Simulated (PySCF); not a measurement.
PySCF input file for Ge(H)(OH)(NH2)2 (GeH6N2O), SMILES [NH2][GeH]([NH2])[OH], HF/def2-TZVP. Coordinates come from a B3LYP-D3(BJ)/def2-SVP optimisation. This is a generated structure with no PubChem entry under its InChIKey; it may be hypothetical. Other conformers were not sampled.

```python
import numpy as np
from pyscf import gto, scf, dft, lo
from pyscf.data import radii
from pyscf.prop.polarizability import rks as pol

mol = gto.M(
    atom='''
    Ge    0.04448792    0.12923118   -0.22917462
    N    -0.79214090   -1.43620341   -0.66496457
    N     1.47694756   -0.36875044    0.77944207
    O    -0.81394627    1.22095632    0.90697208
    H     0.25825118    0.88899768   -1.56347382
    H    -1.55980983   -1.37314758   -1.32959816
    H    -1.07322923   -2.00482616    0.13160831
    H     2.15346856   -0.97292369    0.32023945
    H     1.95303554    0.38947304    1.26169965
    H    -1.43740620    1.80405557    0.45599327
    ''',
    basis='def2-TZVP',
    charge=0,
    spin=0,
    max_memory=1600,
    verbose=4,
)
mf = scf.RHF(mol).density_fit(auxbasis='def2-universal-jkfit')
mf.conv_tol = 1e-10
mf.max_cycle = 100
mf.kernel()
mf.analyze()

# [left out here: the lines that compute and print the populations, bond orders and multipoles]
```

Program output:

```
[...]
MO #81  energy= 1.55971018142511   occ= 0
MO #82  energy= 1.59685522267682   occ= 0
MO #83  energy= 1.64302117388937   occ= 0
MO #84  energy= 1.7059665273674    occ= 0
MO #85  energy= 1.72421272672811   occ= 0
MO #86  energy= 1.75428594308959   occ= 0
MO #87  energy= 1.77180460382343   occ= 0
MO #88  energy= 1.81759323990565   occ= 0
MO #89  energy= 1.87878031153019   occ= 0
MO #90  energy= 1.88776541875658   occ= 0
MO #91  energy= 1.98286712481009   occ= 0
MO #92  energy= 1.98899301547092   occ= 0
MO #93  energy= 2.00164411281545   occ= 0
MO #94  energy= 2.12736520169178   occ= 0
MO #95  energy= 2.1549556607546    occ= 0
MO #96  energy= 2.18659447171301   occ= 0
MO #97  energy= 2.20445420581327   occ= 0
MO #98  energy= 2.24152301660302   occ= 0
MO #99  energy= 2.26110261028735   occ= 0
MO #100 energy= 2.27288407693013   occ= 0
MO #101 energy= 2.28276287523922   occ= 0
MO #102 energy= 2.33324706009652   occ= 0
MO #103 energy= 2.35538590213941   occ= 0
MO #104 energy= 2.44549508242311   occ= 0
MO #105 energy= 2.51621406427595   occ= 0
MO #106 energy= 2.54036170950226   occ= 0
MO #107 energy= 2.59347005257444   occ= 0
MO #108 energy= 2.60760785707347   occ= 0
MO #109 energy= 2.65863854360674   occ= 0
MO #110 energy= 2.69348423682569   occ= 0
MO #111 energy= 2.71939142747234   occ= 0
MO #112 energy= 2.75006376997915   occ= 0
MO #113 energy= 2.76987512866537   occ= 0
MO #114 energy= 2.85313780637689   occ= 0
MO #115 energy= 2.86543214854054   occ= 0
MO #116 energy= 2.87517562147331   occ= 0
MO #117 energy= 2.90817907405239   occ= 0
MO #118 energy= 2.93960124921634   occ= 0
MO #119 energy= 3.01859343853277   occ= 0
MO #120 energy= 3.03261694477885   occ= 0
MO #121 energy= 3.08393612394628   occ= 0
MO #122 energy= 3.09512775392623   occ= 0
MO #123 energy= 3.13186568383996   occ= 0
MO #124 energy= 3.1874878218285    occ= 0
MO #125 energy= 3.29501672211464   occ= 0
MO #126 energy= 3.30813846537791   occ= 0
MO #127 energy= 3.389881572902     occ= 0
MO #128 energy= 3.40373012925978   occ= 0
MO #129 energy= 3.43299491484926   occ= 0
MO #130 energy= 3.54436747697805   occ= 0
MO #131 energy= 3.57142674688213   occ= 0
MO #132 energy= 3.62063199118975   occ= 0
MO #133 energy= 3.83032952990204   occ= 0
MO #134 energy= 4.18726216397218   occ= 0
MO #135 energy= 4.46754080151563   occ= 0
MO #136 energy= 4.54480639640634   occ= 0
MO #137 energy= 4.55715090038222   occ= 0
MO #138 energy= 4.56948867153731   occ= 0
MO #139 energy= 4.667887162072     occ= 0
MO #140 energy= 4.68310156651231   occ= 0
MO #141 energy= 4.71880541979846   occ= 0
MO #142 energy= 4.74655647884586   occ= 0
MO #143 energy= 4.80502929496645   occ= 0
MO #144 energy= 4.8631000280696    occ= 0
MO #145 energy= 4.97287201477415   occ= 0
MO #146 energy= 5.09660061715581   occ= 0
MO #147 energy= 5.15162249605008   occ= 0
MO #148 energy= 5.16430375973727   occ= 0
MO #149 energy= 5.19316244951854   occ= 0
MO #150 energy= 5.26429456635184   occ= 0
MO #151 energy= 5.29622330933218   occ= 0
MO #152 energy= 5.37198382378038   occ= 0
MO #153 energy= 5.39803769401392   occ= 0
MO #154 energy= 5.43480374613236   occ= 0
MO #155 energy= 5.45079899216929   occ= 0
MO #156 energy= 5.52550982097864   occ= 0
MO #157 energy= 5.6167286140473    occ= 0
MO #158 energy= 5.64512291781812   occ= 0
MO #159 energy= 5.72011322333185   occ= 0
MO #160 energy= 5.72342636956096   occ= 0
MO #161 energy= 5.74502254694496   occ= 0
MO #162 energy= 5.80077919153806   occ= 0
MO #163 energy= 5.87557803101284   occ= 0
MO #164 energy= 5.9004030740807    occ= 0
MO #165 energy= 5.98561785294199   occ= 0
MO #166 energy= 6.08030292853835   occ= 0
MO #167 energy= 6.16743326194673   occ= 0
MO #168 energy= 6.7180629658271    occ= 0
MO #169 energy= 6.78396140382317   occ= 0
MO #170 energy= 6.91146786383025   occ= 0
MO #171 energy= 7.09794696289406   occ= 0
MO #172 energy= 7.10556524750307   occ= 0
MO #173 energy= 7.47713104102838   occ= 0
MO #174 energy= 7.55029691108174   occ= 0
MO #175 energy= 33.0772132662722   occ= 0
MO #176 energy= 33.1011415648988   occ= 0
MO #177 energy= 45.1701818055759   occ= 0
 ** Mulliken pop on meta-lowdin orthogonal AOs  **
 ** Mulliken pop  **
pop of  0 Ge 1s           1.99998
pop of  0 Ge 2s           1.99979
pop of  0 Ge 3s           1.99914
pop of  0 Ge 4s           0.90491
pop of  0 Ge 5s           0.00294
pop of  0 Ge 6s           0.00106
pop of  0 Ge 2px          1.99997
pop of  0 Ge 2py          1.99997
pop of  0 Ge 2pz          1.99997
pop of  0 Ge 3px          1.99983
pop of  0 Ge 3py          1.99983
pop of  0 Ge 3pz          1.99984
pop of  0 Ge 4px          0.54246
pop of  0 Ge 4py          0.56548
pop of  0 Ge 4pz          0.64138
pop of  0 Ge 5px          0.00633
pop of  0 Ge 5py          0.00901
pop of  0 Ge 5pz          0.01087
pop of  0 Ge 6px          0.00017
pop of  0 Ge 6py          0.00025
pop of  0 Ge 6pz          0.00037
pop of  0 Ge 3dxy         1.99969
pop of  0 Ge 3dyz         1.99971
pop of  0 Ge 3dz^2        1.99982
pop of  0 Ge 3dxz         1.99967
pop of  0 Ge 3dx2-y2      1.99980
pop of  0 Ge 4dxy         0.00741
pop of  0 Ge 4dyz         0.00812
pop of  0 Ge 4dz^2        0.00606
pop of  0 Ge 4dxz         0.00553
pop of  0 Ge 4dx2-y2      0.00905
pop of  0 Ge 5dxy         0.00273
pop of  0 Ge 5dyz         0.00200
pop of  0 Ge 5dz^2        0.00238
pop of  0 Ge 5dxz         0.00167
pop of  0 Ge 5dx2-y2      0.00499
pop of  0 Ge 6dxy         0.00041
pop of  0 Ge 6dyz         0.00059
pop of  0 Ge 6dz^2        0.00056
pop of  0 Ge 6dxz         0.00031
pop of  0 Ge 6dx2-y2      0.00070
pop of  0 Ge 4f-3         0.00144
pop of  0 Ge 4f-2         0.00096
pop of  0 Ge 4f-1         0.00089
pop of  0 Ge 4f+0         0.00044
pop of  0 Ge 4f+1         0.00062
pop of  0 Ge 4f+2         0.00154
pop of  0 Ge 4f+3         0.00070
pop of  1 N 1s            1.99999
pop of  1 N 2s            1.37779
pop of  1 N 3s            0.00271
pop of  1 N 4s            0.00256
pop of  1 N 5s            0.00013
pop of  1 N 2px           1.51396
pop of  1 N 2py           1.47113
pop of  1 N 2pz           1.34785
pop of  1 N 3px           0.01236
pop of  1 N 3py           0.01175
pop of  1 N 3pz           0.00741
pop of  1 N 4px           0.00108
pop of  1 N 4py           0.00153
pop of  1 N 4pz           0.00106
pop of  1 N 3dxy          0.00164
pop of  1 N 3dyz          0.00155
pop of  1 N 3dz^2         0.00115
pop of  1 N 3dxz          0.00233
pop of  1 N 3dx2-y2       0.00159
pop of  1 N 4dxy          0.00014
pop of  1 N 4dyz          0.00017
pop of  1 N 4dz^2         0.00006
pop of  1 N 4dxz          0.00012
pop of  1 N 4dx2-y2       0.00016
pop of  1 N 4f-3          0.00008
pop of  1 N 4f-2          0.00032
pop of  1 N 4f-1          0.00026
pop of  1 N 4f+0          0.00006
pop of  1 N 4f+1          0.00028
pop of  1 N 4f+2          0.00043
pop of  1 N 4f+3          0.00020
pop of  2 N 1s            1.99999
pop of  2 N 2s            1.37328
pop of  2 N 3s            0.00243
pop of  2 N 4s            0.00232
pop of  2 N 5s            0.00009
pop of  2 N 2px           1.38033
pop of  2 N 2py           1.40285
pop of  2 N 2pz           1.54689
pop of  2 N 3px           0.00386
pop of  2 N 3py           0.01066
pop of  2 N 3pz           0.01770
pop of  2 N 4px           0.00157
pop of  2 N 4py           0.00108
pop of  2 N 4pz           0.00103
pop of  2 N 3dxy          0.00195
pop of  2 N 3dyz          0.00234
pop of  2 N 3dz^2         0.00111
pop of  2 N 3dxz          0.00261
pop of  2 N 3dx2-y2       0.00075
pop of  2 N 4dxy          0.00017
pop of  2 N 4dyz          0.00012
pop of  2 N 4dz^2         0.00016
pop of  2 N 4dxz          0.00019
pop of  2 N 4dx2-y2       0.00006
pop of  2 N 4f-3          0.00008
pop of  2 N 4f-2          0.00080
pop of  2 N 4f-1          0.00008
pop of  2 N 4f+0          0.00014
pop of  2 N 4f+1          0.00007
pop of  2 N 4f+2          0.00022
pop of  2 N 4f+3          0.00024
pop of  3 O 1s            1.99999
pop of  3 O 2s            1.67614
pop of  3 O 3s            0.00324
pop of  3 O 4s            0.00123
pop of  3 O 5s            0.00008
pop of  3 O 2px           1.68098
pop of  3 O 2py           1.66858
pop of  3 O 2pz           1.75657
pop of  3 O 3px           0.00513
pop of  3 O 3py           0.00526
pop of  3 O 3pz           0.00451
pop of  3 O 4px           0.00126
pop of  3 O 4py           0.00160
pop of  3 O 4pz           0.00196
pop of  3 O 3dxy          0.00165
pop of  3 O 3dyz          0.00362
pop of  3 O 3dz^2         0.00228
pop of  3 O 3dxz          0.00358
pop of  3 O 3dx2-y2       0.00008
pop of  3 O 4dxy          0.00014
pop of  3 O 4dyz          0.00025
pop of  3 O 4dz^2         0.00023
pop of  3 O 4dxz          0.00021
pop of  3 O 4dx2-y2       0.00003
pop of  3 O 4f-3          0.00020
pop of  3 O 4f-2          0.00038
pop of  3 O 4f-1          0.00001
pop of  3 O 4f+0          0.00007
pop of  3 O 4f+1          0.00001
pop of  3 O 4f+2          0.00000
pop of  3 O 4f+3          0.00018
pop of  4 H 1s            1.15473
pop of  4 H 2s            0.00306
pop of  4 H 3s            0.00171
pop of  4 H 2px           0.00020
pop of  4 H 2py           0.00105
pop of  4 H 2pz           0.00310
pop of  5 H 1s            0.76711
pop of  5 H 2s            0.00546
pop of  5 H 3s            0.00307
pop of  5 H 2px           0.00116
pop of  5 H 2py           0.00079
pop of  5 H 2pz           0.00104
pop of  6 H 1s            0.76039
pop of  6 H 2s            0.00591
pop of  6 H 3s            0.00319
pop of  6 H 2px           0.00072
pop of  6 H 2py           0.00118
pop of  6 H 2pz           0.00096
pop of  7 H 1s            0.76135
pop of  7 H 2s            0.00556
pop of  7 H 3s            0.00313
pop of  7 H 2px           0.00068
pop of  7 H 2py           0.00117
pop of  7 H 2pz           0.00112
pop of  8 H 1s            0.75880
pop of  8 H 2s            0.00574
pop of  8 H 3s            0.00318
pop of  8 H 2px           0.00043
pop of  8 H 2py           0.00102
pop of  8 H 2pz           0.00147
pop of  9 H 1s            0.64666
pop of  9 H 2s            0.00771
pop of  9 H 3s            0.00496
pop of  9 H 2px           0.00144
pop of  9 H 2py           0.00151
pop of  9 H 2pz           0.00135
 [note: PySCF takes these on meta-Lowdin orbitals]
 ** Mulliken atomic charges  **
charge of    0Ge =      1.25865
charge of    1N =     -0.76185
charge of    2N =     -0.75521
charge of    3O =     -0.81946
charge of    4H =     -0.16384
charge of    5H =      0.22137
charge of    6H =      0.22764
charge of    7H =      0.22698
charge of    8H =      0.22936
charge of    9H =      0.33636
Dipole moment(X, Y, Z, Debye): -0.35576,  0.55101, -1.75265
Mulliken charges [ 0.9411 -0.7536 -0.7479 -0.7012 -0.0593  0.2409  0.2533  0.2473  0.2505
  0.329 ] spin [0. 0. 0. 0. 0. 0. 0. 0. 0. 0.]
lowdin charges [ 0.3864 -0.3805 -0.3641 -0.3088 -0.0897  0.1447  0.1519  0.1492  0.1515
  0.1595] spin [0. 0. 0. 0. 0. 0. 0. 0. 0. 0.]
meta_lowdin charges [ 1.2586 -0.7619 -0.7552 -0.8195 -0.1638  0.2214  0.2276  0.227   0.2294
  0.3364] spin [0. 0. 0. 0. 0. 0. 0. 0. 0. 0.]
IAO charges [ 1.4024 -0.8757 -0.8683 -0.8504 -0.1997  0.2541  0.2607  0.2598  0.2624
  0.3548] spin [0. 0. 0. 0. 0. 0. 0. 0. 0. 0.]
bond order Ge1-N2: Mayer 1.000, Wiberg (Lowdin) 1.365
bond order Ge1-N3: Mayer 1.013, Wiberg (Lowdin) 1.367
bond order Ge1-O4: Mayer 0.926, Wiberg (Lowdin) 1.376
bond order Ge1-H5: Mayer 0.964, Wiberg (Lowdin) 0.920
bond order N2-H6: Mayer 0.924, Wiberg (Lowdin) 0.981
bond order N2-H7: Mayer 0.918, Wiberg (Lowdin) 0.974
bond order N3-H8: Mayer 0.919, Wiberg (Lowdin) 0.978
bond order N3-H9: Mayer 0.919, Wiberg (Lowdin) 0.975
bond order O4-H10: Mayer 0.887, Wiberg (Lowdin) 1.061
dipole / D [-0.3558  0.551  -1.7527] traceless quadrupole (Buckingham) / D A [[ 8.8759  0.6987  4.0099]
 [ 0.6987 -1.0366 -2.8094]
 [ 4.0099 -2.8094 -7.8392]]
ESP charges [ 1.0706 -1.025  -0.8676 -0.749  -0.1845  0.3516  0.3809  0.3159  0.3223
  0.3848]
Isotropic polarizability 43.2878251913
Polarizability anisotropy 1.91545514002
```

The calculation finished and met its thresholds. The polarizabilities are in bohr³. The anisotropy that PySCF prints uses only the diagonal elements of the tensor in the input frame; the off-diagonal elements are sizeable here (xz = 3.18 bohr³), so the true, rotation-invariant anisotropy is considerably larger.
